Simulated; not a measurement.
Cartesian coordinates (Å):
SMILES: CC[SiH2][SiH3]
```xyz
14

C     -1.4627    -0.2907     1.1392
C     -1.2780    -0.3115    -0.3848
Si     0.1914     0.7107    -0.9907
Si     2.2166    -0.0502    -0.0825
H     -1.5978     0.7294     1.5082
H     -0.5937    -0.7117     1.6518
H     -2.3382    -0.8718     1.4405
H     -2.1795     0.0686    -0.8783
H     -1.1505    -1.3416    -0.7353
H      0.0008     2.1349    -0.6069
H      0.2775     0.6516    -2.4736
H      2.2223     0.0801     1.3966
H      2.4272    -1.4828    -0.4136
H      3.3642     0.7237    -0.6177
```
Charge 0, spin multiplicity 1.

The numbers are results of frozen-core CCSD(T)/cc-pVTZ // TPSSh-D3(BJ)/def2-TZVP, not measurements.

```
Item                           Result
----------------------  -------------
HF energy               -659.47412 Ha
MP2 correlation energy    -0.61598 Ha
```

Q: Estimate the CCSD correlation energy, the (T) correction, the total energy and the T1 diagnostic.

A: 
CCSD correlation energy: -0.68510 Ha
(T) correction: -0.02484 Ha
CCSD(T) total energy: -660.18406 Ha
T1 diagnostic: 0.011
